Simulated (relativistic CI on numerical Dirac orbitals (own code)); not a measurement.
# Radial parameters of Pa²²⁺

Method of calculation: Dirac-Coulomb-Breit CI, KLI orbitals optimised for each configuration, model QED (radiative potential, 1s self-energy scaled to tabulated hydrogen-like ionisation energies), unscaled Slater integrals (own radial code, finite nucleus).

Slater integrals F^k, G^k are unscaled and averaged over j, outside the closed core [Kr] 4d10 4f14; ζ comes from projecting the Hamiltonian with its Breit term on Σ l·s of the shell.

- 5s²5p⁶5d: ζ(5d) = 32476 cm⁻¹; <r>(5d) = 0.7861, <r^2>(5d) = 0.6933 (bohr units).
- 5s²5p⁶5f: ζ(5f) = 4651.9 cm⁻¹; <r>(5f) = 0.8837, <r^2>(5f) = 0.8841 (bohr units).
- 5s²5p⁵5d²: ζ(5p) = 316860, F^2(5d,5d) = 133650, F^4(5d,5d) = 92441, F^2(5p,5d) = 138580, G^1(5p,5d) = 172020, G^3(5p,5d) = 109900, ζ(5d) = 32650 cm⁻¹; <r>(5p) = 0.71, <r^2>(5p) = 0.5636, <r>(5d) = 0.7853, <r^2>(5d) = 0.6919 (bohr units).

Problem. Give the Racah parameters of the d shell in 5s²5p⁵5d².

Solution. B = F²/49 − 5F⁴/441 = 1680 cm⁻¹ and C = 35F⁴/441 = 7337 cm⁻¹.

In this model ζ of a weakly bound d, f or g electron outside closed shells comes out too small, for d by up to a factor of two or three and at times with the wrong sign; that of an outer p electron is too small as well.

Averages of the first 10 configurations, taken without configuration mixing, which lowers the lowest level and can move excited configurations by several eV; other configurations of the list can lie among them:

| Configuration | Parity | States | Average energy above the lowest level (eV) |
| --- | --- | --- | --- |
| 5s²5p⁶5d | even | 10 | 7.3 |
| 5s²5p⁶5f | odd | 14 | 134.5 |
| 5s²5p⁵5d² | odd | 270 | 131.9 |
| 5s²5p⁶6s | even | 2 | 127.6 |
| 5s5p⁶5d² | even | 90 | 241.9 |
| 5s²5p⁶5g | even | 18 | 239.0 |
| 5s²5p⁵5d5f | even | 840 | 258.0 |
| 5s²5p⁶6p | odd | 6 | 171.6 |
| 5s5p⁶5d5f | odd | 280 | 368.4 |
| 5s²5p⁵5d5g | odd | 1080 | 362.9 |

The run behind this took 1.7 s of wall time on one thread of Arm Neoverse V2. The host was shared, so the time is rough.
